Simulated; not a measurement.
Results of a calculation; reference values are marked as such.
Q: Fr21+, 66 electrons, occupied as [Kr] 4d10 4f14 5s2 5p4 (the NIST ground configuration). Level of theory: scalar-relativistic Kohn-Sham, LDA (Slater exchange, VWN5 correlation), spin-polarised, spherical densities, finite nucleus; open shells are filled with parallel spins first (spin-orbit coupling, left out, can overturn this in heavy ions); Fermi nuclear charge, rms radius 5.6951 fm (a radial shooting solver on a logarithmic mesh with Libxc functionals). Some entries of the table are withheld. Estimate them.

orbital,occ.,eigenvalue (eV),<r> (bohr)
1s up,1,-101732.4,0.01481
1s down,1,-101731.8,0.01481
2s up,1,-19019.23,0.06225
2s down,1,-19018.90,0.06225
2p up,3,-16169.30,0.05719
2p down,3,-16168.85,0.05719
3s up,1,-5054.167,0.1605
3s down,1,-5053.798,0.1605
3p up,3,-4250.262,0.1634
3p down,3,-4249.860,0.1634
3d up,5,-3490.579,0.1482
3d down,5,-3490.193,0.1482
4s up,1,-1578.449,0.3491
4s down,1,-1577.825,0.3490
4p up,3,-1313.694,0.3731
4p down,3,-1313.001,0.3729
4d up,5,-1026.669,(1)
4d down,5,-1025.874,(2)
4f up,7,-714.9861,0.3867
4f down,7,-714.0993,0.3860
5s up,1,-661.1579,(3)
5s down,1,-657.8016,(4)
5p up,3,(5),0.7658
5p down,1,(6),0.7656

A: 
(1) 4d up <r> (bohr): 0.3873
(2) 4d down <r> (bohr): 0.3870
(3) 5s up <r> (bohr): 0.7036
(4) 5s down <r> (bohr): 0.7029
(5) 5p up eigenvalue (eV): -571.9513
(6) 5p down eigenvalue (eV): -568.4102

Time and hardware: the calculation behind this needed 0.26 s (wall time) on one thread (processor not recorded).
